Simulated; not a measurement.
Results of a calculation; reference values are marked as such.
Charge is removed step by step from the 1s1/2 level of neutral americium, starting from [Rn] 5f7 7s2. Code: a radial shooting solver on a logarithmic mesh with Libxc functionals. Model: Dirac Kohn-Sham, PBE, spin-unpolarised, spherical densities, finite nucleus; open shells fill j = l - 1/2 first; Fermi nuclear charge, rms radius 5.9048 fm.

| removed (e) | E - E(0) (eV) | eigenvalue (eV) | E minus straight line (eV) |
|---|---|---|---|
| 0 | 0.000 | -125076 | 0.000 |
| 0.25 | 31320 | -125485 | -152.311 |
| 0.5 | 62742 | -125891 | -202.731 |
| 0.75 | 94266 | -126296 | -151.741 |
| 1 | 125890 | -126697 | 0.000 |

Removing the whole electron costs 125890 eV by Delta-SCF, against 125076 eV from minus the eigenvalue at the starting occupation. Slater's transition state (half an electron removed) gives 125891 eV. Integrating minus the eigenvalue over the occupation (Janak's theorem) gives 125890 eV. The mean slope of the eigenvalue, de/dn, is 1620 eV per electron.

Cost: 5 timed runs behind this took 0.21 to 0.24 s of wall time each (median 0.22 s), on one thread (processor not recorded).
